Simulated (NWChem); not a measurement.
System: Al$_{2}$Cl$_{6}$; SMILES of its parts [Cl][Al]([Cl])[Cl].[Cl][Al]([Cl])[Cl]

NWChem printed, in part:

```
             Northwest Computational Chemistry Package (NWChem) 7.3.0
             --------------------------------------------------------

 D2H symmetry detected

                             Geometry "geometry" -> ""
                             -------------------------

 Output coordinates in angstroms (scale by  1.889725989 to convert to a.u.)

  No.       Tag          Charge          X              Y              Z
 ---- ---------------- ---------- -------------- -------------- --------------
    1 Al                  13.0000     0.00000000     1.62436858     0.00000000
    2 Al                  13.0000     0.00000000    -1.62436858     0.00000000
    3 Cl                  17.0000     0.00000000     0.00000000     1.55345210
    4 Cl                  17.0000     1.84127587     2.47076453     0.00000000
    5 Cl                  17.0000    -1.84127587     2.47076453     0.00000000
    6 Cl                  17.0000     0.00000000     0.00000000    -1.55345210
    7 Cl                  17.0000     1.84127587    -2.47076453     0.00000000
    8 Cl                  17.0000    -1.84127587    -2.47076453     0.00000000

 Effective nuclear repulsion energy (a.u.)    1169.0285082051

      Symmetry information
      --------------------

 Group name             D2h
 Group number             26
 Group order               8
 No. of unique centers     3

                                Z-matrix (autoz)
                                --------

 Units are Angstrom for bonds and degrees for angles

      Type          Name      I     J     K     L     M      Value
      ----------- --------  ----- ----- ----- ----- ----- ----------
    1 Stretch                  1     3                       2.24762
    2 Stretch                  1     4                       2.02650
    3 Stretch                  1     5                       2.02650
    4 Stretch                  1     6                       2.24762
    5 Stretch                  2     3                       2.24762
    6 Stretch                  2     6                       2.24762
    7 Stretch                  2     7                       2.02650
    8 Stretch                  2     8                       2.02650
    9 Bend                     1     3     2                92.55681
   10 Bend                     1     6     2                92.55681
   11 Bend                     3     1     4               107.56871
   12 Bend                     3     1     5               107.56871
   13 Bend                     3     1     6                87.44319
   14 Bend                     3     2     6                87.44319
   15 Bend                     3     2     7               107.56871
   16 Bend                     3     2     8               107.56871
   17 Bend                     4     1     5               130.62550
   18 Bend                     4     1     6               107.56871
   19 Bend                     5     1     6               107.56871
   20 Bend                     6     2     7               107.56871
   21 Bend                     6     2     8               107.56871
   22 Bend                     7     2     8               130.62550
   23 Torsion                  1     3     2     6           0.00000
   24 Torsion                  1     3     2     7         107.62554
   25 Torsion                  1     3     2     8        -107.62554
   26 Torsion                  1     6     2     3          -0.00000
   27 Torsion                  1     6     2     7        -107.62554
   28 Torsion                  1     6     2     8         107.62554
   29 Torsion                  2     3     1     4        -107.62554
   30 Torsion                  2     3     1     5         107.62554
   31 Torsion                  2     3     1     6          -0.00000
   32 Torsion                  2     6     1     3           0.00000
   33 Torsion                  2     6     1     4         107.62554
   34 Torsion                  2     6     1     5        -107.62554

                           NWChem Geometry Optimization
                           ----------------------------

 maximum gradient threshold         (gmax) =   0.000450
 rms gradient threshold             (grms) =   0.000300
 maximum cartesian step threshold   (xmax) =   0.001800
 rms cartesian step threshold       (xrms) =   0.001200
 fixed trust radius                (trust) =   0.300000
 source of zmatrix                         =   autoz

          -------------------
          Energy Minimization
          -------------------

 Using diagonal initial Hessian
 Scaling for Hessian diagonals: bonds = 1.00  angles = 0.25  torsions = 0.10

          --------
          Step   0

                                 NWChem DFT Module
                                 -----------------

 Summary of "ao basis" -> "ao basis" (spherical)
 ------------------------------------------------------------------------------
       Tag                 Description            Shells   Functions and Types
 ---------------- ------------------------------  ------  ---------------------
 Al                         def2-svp                 8       18   4s3p1d
 Cl                         def2-svp                 8       18   4s3p1d

      Symmetry analysis of basis
      --------------------------

        ag         31
        au          7
        b1g        18
        b1u        18
        b2g        10
        b2u        26
        b3g        13
        b3u        21

            General Information
            -------------------
          SCF calculation type: DFT
          Wavefunction type:  closed shell.
          No. of atoms     :     8
          No. of electrons :   128
           Alpha electrons :    64
            Beta electrons :    64
          Charge           :     0
          Spin multiplicity:     1
          Use of symmetry is: on ; symmetry adaption is: on
          Maximum number of iterations: 150
          AO basis - number of functions:   144
                     number of shells:    64
          Convergence on energy requested:  1.00D-06
          Convergence on density requested:  1.00D-05
          Convergence on gradient requested:  5.00D-04

[...]

      ----------------------
      Optimization converged
      ----------------------

  Step       Energy      Delta E   Gmax     Grms     Xrms     Xmax
  ---- ---------------- -------- -------- -------- -------- --------
@    6   -3244.38526953 -3.5D-07  0.00003  0.00001  0.00015  0.00033
                                     ok       ok       ok       ok

                                Z-matrix (autoz)
                                --------

 Units are Angstrom for bonds and degrees for angles

[...]

 Rotational Constants
 --------------------
 A=   0.025896 cm-1  (  0.037258 K)
 B=   0.013204 cm-1  (  0.018997 K)
 C=   0.010811 cm-1  (  0.015554 K)

 Temperature                      =   298.15K
 frequency scaling parameter      =   1.0000

 Zero-Point correction to Energy  =    7.017 kcal/mol  (  0.011182 au)
 Thermal correction to Energy     =   14.549 kcal/mol  (  0.023186 au)
 Thermal correction to Enthalpy   =   15.141 kcal/mol  (  0.024129 au)

 Total Entropy                    =  112.974 cal/mol-K
   - Translational                =   42.590 cal/mol-K (mol. weight = 263.7762)
   - Rotational                   =   29.677 cal/mol-K (symmetry #  =        4)
   - Vibrational                  =   40.707 cal/mol-K

 Cv (constant volume heat capacity) =   35.808 cal/mol-K
   - Translational                  =    2.979 cal/mol-K
   - Rotational                     =    2.979 cal/mol-K
   - Vibrational                    =   29.849 cal/mol-K

[normal modes left out]

 ----------------------------------------------------------------------------
 Normal Eigenvalue ||           Projected Infra Red Intensities
  Mode   [cm**-1]  || [atomic units] [(debye/angs)**2] [(KM/mol)] [arbitrary]
 ------ ---------- || -------------- ----------------- ---------- -----------
    1       -0.000 ||    0.000000           0.000         0.000       0.000
    2        0.000 ||    0.000000           0.000         0.000       0.000
    3        0.000 ||    0.000000           0.000         0.000       0.000
    4        0.000 ||    0.000000           0.000         0.000       0.000
    5        0.000 ||    0.000000           0.000         0.000       0.000
    6        0.000 ||    0.000000           0.000         0.000       0.000
    7       19.101 ||    0.000523           0.012         0.509       0.134
    8       62.132 ||    0.000000           0.000         0.000       0.000
    9       92.893 ||    0.000000           0.000         0.000       0.000
   10      113.858 ||    0.000000           0.000         0.000       0.000
   11      114.559 ||    0.000000           0.000         0.000       0.000
   12      128.853 ||    0.012469           0.288        12.156       3.209
   13      138.263 ||    0.018910           0.436        18.435       4.866
   14      163.256 ||    0.000000           0.000         0.000       0.000
   15      170.385 ||    0.008630           0.199         8.413       2.221
   16      216.217 ||    0.000000           0.000         0.000       0.000
   17      282.443 ||    0.000000           0.000         0.000       0.000
   18      320.080 ||    0.076144           1.757        74.229      19.594
   19      338.545 ||    0.000000           0.000         0.000       0.000
   20      436.543 ||    0.149172           3.442       145.421      38.387
   21      495.920 ||    0.364918           8.419       355.740      93.906
   22      535.930 ||    0.000000           0.000         0.000       0.000
   23      636.597 ||    0.000000           0.000         0.000       0.000
   24      645.266 ||    0.301874           6.964       294.282      77.682
 ----------------------------------------------------------------------------
```

Level: PBE0/def2-SVP. 

Question: Which NWChem input produces such a log?

Answer: Several could match; the one computed here: the input that was run:
```
start job
memory heap 200 mb stack 900 mb global 1100 mb
geometry units angstroms
  Al     1.624350     0.006714    -0.003900
  Al    -1.624350    -0.006727     0.003900
  Cl    -0.006428     1.553429    -0.005503
  Cl     2.475132     0.017064     1.835321
  Cl     2.466340     0.003381    -1.847195
  Cl     0.006453    -1.553429     0.005503
  Cl    -2.466338    -0.003979     1.847197
  Cl    -2.475135    -0.016466    -1.835323
end
basis spherical
  * library def2-svp
end
dft
  xc pbe0
  iterations 150
end
driver
  maxiter 120
end
task dft optimize
task dft freq
```
